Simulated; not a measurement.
Ds I, configuration [Hg] 5f14 6p4 6d9 7s1 7d2 (a chosen configuration; the ground configuration is not known).

All-electron calculation, Dirac Kohn-Sham, PBE, spin-unpolarised, spherical densities, finite nucleus; open shells are shared between the two j in proportion to 2j + 1; Fermi nuclear charge, rms radius 6.05 fm (estimated from 0.836 A^(1/3) + 0.57 fm). Program: a radial shooting solver on a logarithmic mesh with Libxc functionals.

Energy parts (eV):
| part | energy |
|---|---|
| total | -1226065.94 |
| kinetic | 1714824.21 |
| electron-nucleus | -3360980.55 |
| Hartree | 438502.60 |
| exchange-correlation | -18412.21 |

Orbitals (lengths in bohr, moments of r in powers of bohr; <r^-3> diverges for s and p1/2; r(90%) holds 90 % of the orbital's charge):
| orbital | occ. | eigenvalue (eV) | r(90%) | <r^-3> |
|---|---|---|---|---|
| 1s1/2 | 2 | -182212.6 | 0.0193 | - |
| 2s1/2 | 2 | -36699.22 | 0.0673 | - |
| 2p1/2 | 2 | -35741.96 | 0.0569 | - |
| 2p3/2 | 4 | -25957.27 | 0.0743 | 69090 |
| 3s1/2 | 2 | -9787.751 | 0.164 | - |
| 3p1/2 | 2 | -9317.674 | 0.156 | - |
| 3p3/2 | 4 | -6962.627 | 0.188 | 18610 |
| 3d3/2 | 4 | -6220.844 | 0.167 | 3368 |
| 3d5/2 | 6 | -5808.981 | 0.175 | 2277 |
| 4s1/2 | 2 | -2772.685 | 0.340 | - |
| 4p1/2 | 2 | -2543.353 | 0.338 | - |
| 4p3/2 | 4 | -1877.679 | 0.396 | 5407 |
| 4d3/2 | 4 | -1519.097 | 0.394 | 953.8 |
| 4d5/2 | 6 | -1409.439 | 0.409 | 622.0 |
| 4f5/2 | 6 | -938.2743 | 0.393 | 168.1 |
| 4f7/2 | 8 | -906.2731 | 0.400 | 152.8 |
| 5s1/2 | 2 | -713.7257 | 0.663 | - |
| 5p1/2 | 2 | -612.3194 | 0.680 | - |
| 5p3/2 | 4 | -424.9705 | 0.799 | 1514 |
| 5d3/2 | 4 | -276.7929 | 0.864 | 239.3 |
| 5d5/2 | 6 | -249.9432 | 0.901 | 152.7 |
| 5f5/2 | 6 | -76.9153 | 1.12 | 29.54 |
| 5f7/2 | 8 | -71.4953 | 1.15 | 26.32 |
| 6s1/2 | 2 | -135.1200 | 1.37 | - |
| 6p1/2 | 1.33333 | -99.4847 | 1.48 | - |
| 6p3/2 | 2.66667 | -61.6019 | 1.81 | 286.7 |
| 6d3/2 | 3.6 | -21.0975 | 2.44 | 28.82 |
| 6d5/2 | 5.4 | -17.9825 | 2.61 | 17.30 |
| 7s1/2 | 1 | -18.1118 | 3.34 | - |
| 7p1/2 | 0 | -10.2780 | 4.07 | - |
| 7p3/2 | 0 | -6.1683 | 5.37 | 28.66 |
| 7d3/2 | 0.8 | -1.2607 | 10.4 | 0.8737 |
| 7d5/2 | 1.2 | -1.1645 | 10.8 | 0.5535 |

The highest occupied level is 7d5/2 at -1.164 eV. The configuration is held as typed, so some empty levels lie below it. Summed over all electrons, <r^2> = 180.7 bohr^2, which gives a Langevin (diamagnetic) susceptibility term of -143 x 10^-6 cm^3/mol. The electron density at the nucleus is 2.917e+07 e/bohr^3.

Run time: the calculation behind this took 0.31 s of wall time on one thread (processor not recorded).
